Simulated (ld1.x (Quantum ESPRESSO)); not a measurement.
**An all-electron radial function and its pseudo partner (Lr)**

Columns: radius, all-electron u(r) and pseudo u(r) of the 6p shell (level -33.36 eV) of lawrencium in the configuration [Xe] 4f14 5d10 5f14 6s2 6p6 6d0 7s2 7p0.75; BLYP, scalar-relativistic, RRKJ scheme, ld1.x (Quantum ESPRESSO) 7.5.

```json
{"r (bohr)": "0.168", "all-electron": "0.1596", "pseudo": "0.0389"}
{"r (bohr)": "0.335", "all-electron": "-0.0395", "pseudo": "0.1474"}
{"r (bohr)": "0.503", "all-electron": "-0.5023", "pseudo": "0.3063"}
{"r (bohr)": "0.670", "all-electron": "-0.1648", "pseudo": "0.4851"}
{"r (bohr)": "0.838", "all-electron": "0.3640", "pseudo": "0.6552"}
{"r (bohr)": "1.005", "all-electron": "0.7400", "pseudo": "0.7889"}
{"r (bohr)": "1.172", "all-electron": "0.9230", "pseudo": "0.8708"}
{"r (bohr)": "1.340", "all-electron": "0.9623", "pseudo": "0.8955"}
{"r (bohr)": "1.508", "all-electron": "0.9140", "pseudo": "0.8674"}
{"r (bohr)": "1.675", "all-electron": "0.8223", "pseudo": "0.7996"}
{"r (bohr)": "1.842", "all-electron": "0.7142", "pseudo": "0.7074"}
{"r (bohr)": "2.010", "all-electron": "0.6050", "pseudo": "0.6052"}
{"r (bohr)": "2.178", "all-electron": "0.5037", "pseudo": "0.5051"}
{"r (bohr)": "2.345", "all-electron": "0.4146", "pseudo": "0.4152"}
{"r (bohr)": "2.512", "all-electron": "0.3380", "pseudo": "0.3381"}
{"r (bohr)": "2.680", "all-electron": "0.2732", "pseudo": "0.2732"}
{"r (bohr)": "2.848", "all-electron": "0.2194", "pseudo": "0.2194"}
{"r (bohr)": "3.015", "all-electron": "0.1756", "pseudo": "0.1756"}
{"r (bohr)": "3.182", "all-electron": "0.1401", "pseudo": "0.1401"}
{"r (bohr)": "3.350", "all-electron": "0.1112", "pseudo": "0.1112"}
{"r (bohr)": "3.518", "all-electron": "0.0880", "pseudo": "0.0880"}
{"r (bohr)": "3.685", "all-electron": "0.0696", "pseudo": "0.0696"}
{"r (bohr)": "3.852", "all-electron": "0.0549", "pseudo": "0.0549"}
{"r (bohr)": "4.020", "all-electron": "0.0431", "pseudo": "0.0431"}
{"r (bohr)": "4.188", "all-electron": "0.0339", "pseudo": "0.0339"}
{"r (bohr)": "4.355", "all-electron": "0.0266", "pseudo": "0.0266"}
```

(1) How many radial nodes do the two functions have?

(2) At about which radius was the pseudo-wave matched?

(3) Where does each function peak?

(4) Is the pseudo-wave norm-conserving?

Results:

(1) The all-electron 6p function has n − l − 1 = 4 (the table is too coarse to show those close to the nucleus); the pseudo-wave has 0, since the states of the same l below it are removed with the core.

(2) 2.60 bohr, where the columns begin to agree (steps of 0.17 bohr).

(3) Outermost all-electron maximum near 1.34 bohr, pseudo maximum near 1.34 bohr (to the table’s step).

(4) Yes: the RRKJ scheme keeps the norm inside the radius equal to the all-electron one, which fixes the energy derivative of the logarithmic derivative at the level.

Time and hardware: the calculation behind this needed 3 s (wall time) on one thread (processor not recorded).
